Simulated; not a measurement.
Be(nPr)2 (C₆H₁₄Be), relaxed as a singlet with RKS PBE-D4/def2-SVP, starting from the GFN2-xTB geometry. Force threshold 0.02 eV/Å.

Another isomer (singlet) lies 0.33 eV lower at PBE0-D4/def2-TZVP; other spin states weren't run for this one.

Start:

```xyz
21

Be    0.0000    0.0006   -0.0040
C     1.4104   -0.4548   -0.9016
C     2.4714   -1.1759   -0.0480
C     3.7022   -1.5528   -0.8695
C    -1.4104    0.4527    0.8957
C    -2.4731    1.1777    0.0476
C    -3.7008    1.5540    0.8742
H     1.9250    0.3904   -1.3736
H     1.1989   -1.1205   -1.7470
H     2.0453   -2.0826    0.3873
H     2.7820   -0.5351    0.7804
H     4.1664   -0.6621   -1.2895
H     4.4382   -2.0645   -0.2520
H     3.4246   -2.2118   -1.6901
H    -1.1985    1.1135    1.7449
H    -1.9241   -0.3956    1.3634
H    -2.7873    0.5394   -0.7812
H    -2.0475    2.0853   -0.3865
H    -3.4197    2.2113    1.6951
H    -4.4385    2.0677    0.2605
H    -4.1644    0.6630    1.2942
```

Problem. Estimate the energy that the relaxation releases and the steps that it takes.

Solution. 4.7 kcal/mol, in 5 steps; 4 s on 4 threads of Intel Xeon 6975P-C on a shared host. No frequencies were taken in this run, so the end may be a saddle point.

Problem. Does the start keep its bonding and symmetry?

Solution. By distances, no bond broke or formed. The bond that changes most is Be1–C5, from 1.73 to 1.69 Å (atoms count from 1). Point group C2h at the start, C2h at the end, both within 0.05 Å.

Problem. Predict the relaxed structure.

Solution. 
```xyz
21

Be   -0.0007   -0.0009   -0.0022
C     1.3949   -0.4606   -0.8345
C     2.4959   -1.1896   -0.0328
C     3.7218   -1.5643   -0.8701
C    -1.3957    0.4585    0.8312
C    -2.4965    1.1912    0.0328
C    -3.7209    1.5651    0.8726
H     1.8365    0.4487   -1.3133
H     1.0953   -1.0989   -1.7028
H     2.0785   -2.1121    0.4308
H     2.8221   -0.5572    0.8237
H     4.1929   -0.6616   -1.3142
H     4.4958   -2.0864   -0.2692
H     3.4413   -2.2330   -1.7116
H    -1.0945    1.0937    1.7012
H    -1.8380   -0.4517    1.3078
H    -2.8245    0.5617   -0.8251
H    -2.0783    2.1144   -0.4286
H    -3.4385    2.2311    1.7156
H    -4.4949    2.0900    0.2741
H    -4.1926    0.6618    1.3147
```
Bond lengths: 4 × C–C 1.53 to 1.54 Å; 2 × Be–C 1.69 Å; 14 × C–H 1.11 to 1.12 Å.
